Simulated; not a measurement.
Species: Br2+. Configuration: [Ar] 3d10 4s2 4p1 4f2 (not the ground configuration).

Method: Dirac Kohn-Sham, LDA (Slater exchange, Perdew-Wang correlation), spin-unpolarised, spherical densities, finite nucleus; open shells fill j = l - 1/2 first; Fermi nuclear charge, rms radius 4.1629 fm; computed with a radial shooting solver on a logarithmic mesh with Libxc functionals.

Energy parts (hartree):
part                       energy
total                 -2599.91698
kinetic                2665.24867
electron-nucleus      -6237.22539
Hartree                1059.58359
exchange-correlation    -87.52385

Orbitals (lengths in bohr, moments of r in powers of bohr; r(max) is where P^2 peaks):
| orbital | occ. | eigenvalue (hartree) | <r^4> | r(max) | <r^2> | <r> | small-component weight |
|---|---|---|---|---|---|---|---|
| 1s1/2 | 2 | -489.9797 | 0.00001567 | 0.02795 | 0.002467 | 0.04280 | 1.61e-02 |
| 2s1/2 | 2 | -65.07202 | 0.003115 | 0.1595 | 0.04242 | 0.1895 | 3.17e-03 |
| 2p1/2 | 2 | -58.80885 | 0.002139 | 0.1252 | 0.03256 | 0.1628 | 3.17e-03 |
| 2p3/2 | 4 | -57.06584 | 0.002313 | 0.1284 | 0.03400 | 0.1667 | 3.10e-03 |
| 3s1/2 | 2 | -10.19422 | 0.1950 | 0.4845 | 0.3504 | 0.5517 | 7.67e-04 |
| 3p1/2 | 2 | -8.01348 | 0.2231 | 0.4751 | 0.3631 | 0.5566 | 7.17e-04 |
| 3p3/2 | 4 | -7.76107 | 0.2400 | 0.4839 | 0.3767 | 0.5671 | 6.97e-04 |
| 3d3/2 | 4 | -3.95893 | 0.3765 | 0.4273 | 0.4203 | 0.5833 | 5.79e-04 |
| 3d5/2 | 6 | -3.91855 | 0.3863 | 0.4300 | 0.4259 | 0.5872 | 5.73e-04 |
| 4s1/2 | 2 | -1.99005 | 10.13 | 1.349 | 2.594 | 1.515 | 1.45e-04 |
| 4p1/2 | 1 | -1.46552 | 16.68 | 1.487 | 3.281 | 1.697 | 1.17e-04 |
| 4p3/2 | 0 | -1.43576 | 17.68 | 1.510 | 3.380 | 1.723 | 1.15e-04 |
| 4f5/2 | 2 | -0.27588 | 872.6 | 3.937 | 23.38 | 4.522 | 1.46e-05 |
| 4f7/2 | 0 | -0.27586 | 872.9 | 3.938 | 23.38 | 4.523 | 1.46e-05 |

The highest occupied level is 4f5/2 at -7.507 eV. The configuration is held as typed, so some empty levels lie below it. Summed over all electrons, <r^2> = 62.69 bohr^2, which gives a Langevin (diamagnetic) susceptibility term of -49.6 x 10^-6 cm^3/mol. The density falls to 0.001 e/bohr^3 at r = 5.34 bohr. The electron density at the nucleus is 4.418e+04 e/bohr^3.

The calculation behind this took 0.08 s of wall time on one thread (processor not recorded).
